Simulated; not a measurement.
Input: A basis named .json is the Basis Set Exchange file of that set.

Input:
```yaml
crystal:
  periodic: [false, false, false]
  atoms:
    - {symbol: O, position_ang: [1.44913498, 0.03865306, -0.14248464]}
    - {symbol: S, position_ang: [0.00196946, 0.00005253, -0.00019365]}
    - {symbol: F, position_ang: [-0.70021681, 1.55096580, -0.06442035]}
    - {symbol: F, position_ang: [-0.59140444, -1.58541747, 0.19141763]}
basis:
  gaussian:
    orbitals: aug-cc-pV_D+d_Z.json
magnetization: {spin_polarized: true, initial_magnetization: 2}
correlation: {method: ccsd_t, electrons: outside_noble_gas}
output: {forces: true}
```

### Question
Which total energy does the run end on?

### Answer
-671.94326 Eh (CCSD(T)/aug-cc-pV(D+d)Z), for triplet SOF₂ on an unrestricted reference at the given geometry; the molecule's ground state is a singlet. The basis has 101 functions.
